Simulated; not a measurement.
```yaml
crystal:
  periodic: [false, false, false]
  atoms:
    - {symbol: C, position_ang: [-6.923822, -1.988886, 0.325425]}
    - {symbol: N, position_ang: [-5.843026, -1.625994, 0.651586]}
    - {symbol: C, position_ang: [-4.547089, -1.166125, 1.005551]}
    - {symbol: C, position_ang: [-3.935947, -0.243628, -0.058398]}
    - {symbol: C, position_ang: [-2.542324, 0.253575, 0.331225]}
    - {symbol: C, position_ang: [-1.914623, 1.172119, -0.723540]}
    - {symbol: C, position_ang: [-0.547657, 1.752601, -0.338489]}
    - {symbol: C, position_ang: [0.574437, 0.719976, -0.182424]}
    - {symbol: C, position_ang: [1.940708, 1.350850, 0.109953]}
    - {symbol: C, position_ang: [3.078590, 0.351251, 0.357277]}
    - {symbol: C, position_ang: [3.442810, -0.504030, -0.857994]}
    - {symbol: C, position_ang: [4.592424, -1.459284, -0.681531]}
    - {symbol: C, position_ang: [5.314244, -1.655207, 0.436100]}
    - {symbol: H, position_ang: [-3.892322, -2.049644, 1.171066]}
    - {symbol: H, position_ang: [-4.615435, -0.636237, 1.980881]}
    - {symbol: H, position_ang: [-3.891909, -0.791829, -1.023777]}
    - {symbol: H, position_ang: [-4.619810, 0.616853, -0.220727]}
    - {symbol: H, position_ang: [-2.599154, 0.797177, 1.301955]}
    - {symbol: H, position_ang: [-1.880254, -0.621555, 0.514091]}
    - {symbol: H, position_ang: [-2.618003, 2.008181, -0.931399]}
    - {symbol: H, position_ang: [-1.820625, 0.613826, -1.682551]}
    - {symbol: H, position_ang: [-0.244445, 2.493924, -1.110248]}
    - {symbol: H, position_ang: [-0.647064, 2.331924, 0.607785]}
    - {symbol: H, position_ang: [0.627215, 0.106527, -1.109716]}
    - {symbol: H, position_ang: [0.327830, 0.007037, 0.636127]}
    - {symbol: H, position_ang: [2.218724, 2.026192, -0.731216]}
    - {symbol: H, position_ang: [1.843602, 2.010195, 1.000552]}
    - {symbol: H, position_ang: [3.982433, 0.907515, 0.687505]}
    - {symbol: H, position_ang: [2.805124, -0.313804, 1.206958]}
    - {symbol: H, position_ang: [3.668257, 0.161604, -1.724775]}
    - {symbol: H, position_ang: [2.557637, -1.092994, -1.192615]}
    - {symbol: H, position_ang: [4.848303, -2.050246, -1.580701]}
    - {symbol: H, position_ang: [6.140013, -2.382916, 0.458752]}
    - {symbol: H, position_ang: [5.121154, -1.098970, 1.367300]}
basis:
  gaussian: {orbitals: def2-TZVP}
magnetization: {spin_polarized: true, initial_magnetization: 2}
hamiltonian: {xc: pbe0, dispersion: d4}
scf: {omitted_lower_state_checks: [starts]}
output: {orbitals: {seedname: orbitals}}
```

```sh
$ dft run in.yaml --threads 4 --pin off --events-out ev --progress --plain --max-ram 6963MiB
```

Does this run fit into the memory that it is given?

No. It has 529 basis functions, and the program plans for 8 GiB where 7 GiB are given.

Timing: the PBE0-D4/def2-TZVP single point behind this (34 atoms in its input) lasted 8.5 s of wall time on 4 threads of Intel Xeon Platinum 8375C. The host was shared with other jobs. The program was a development build.
